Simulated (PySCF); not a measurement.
Consider `CP1C=C([SiH3])CC1` (C5H11PSi). Atom numbers as in the mapped SMILES `[CH3:1][P:2]1[CH:3]=[C:4]([SiH3:5])[CH2:6][CH2:7]1`.

These are calculated values, M06-2X/ma-def2-SVP in PySCF (grid level 3) at geometries from GFN2-xTB. Thermal corrections: GFN2-xTB frequencies, unscaled, ideal gas at 298.15 K and 1 bar, quasi-RRHO entropy.

**Question.** Rank these of its positions by gas-phase deprotonation enthalpy, most acidic first.
A. Si5 (silicon)
B. C7 (methylene carbon)
C. C3 (alkene carbon)

**Answer.** A (1544 kJ/mol), C (1606 kJ/mol), B (1631 kJ/mol).

Not ranked, since the method can't order them against a listed neighbour: C1 (1608 kJ/mol).

**Question.** For Si5 (silicon), what are ΔE (electronic) and ΔG(298 K) of the loss of the proton?

**Answer.** ΔE = 1566 and ΔG = 1515 kJ/mol, beside ΔH = 1544 kJ/mol. The product is `CP1C=C([SiH2-])CC1`.

**Question.** Of those listed, which site of deprotonation is favoured in THF (IEF-PCM), and by how much?

**Answer.** Si5 (silicon), by 51 kJ/mol over C3 (alkene carbon); the gas phase favours the same one.

Note: ma-def2-SVP is a small basis, whose errors can reach tens of kJ/mol; the order of C3 and C1 is undecided: the gaps lie inside the method's error (some 20 kJ/mol, one structure a species); C6 is not listed: the run failed or kept an imaginary mode, or the ion rearranged or equalled another.

Timing: the PySCF run behind this (18 atoms in its input) took 14 min of wall time on one thread of Intel Xeon at 2.7 GHz, with a peak memory of 0.8 GiB. The host was shared with other jobs, which can slow a run.
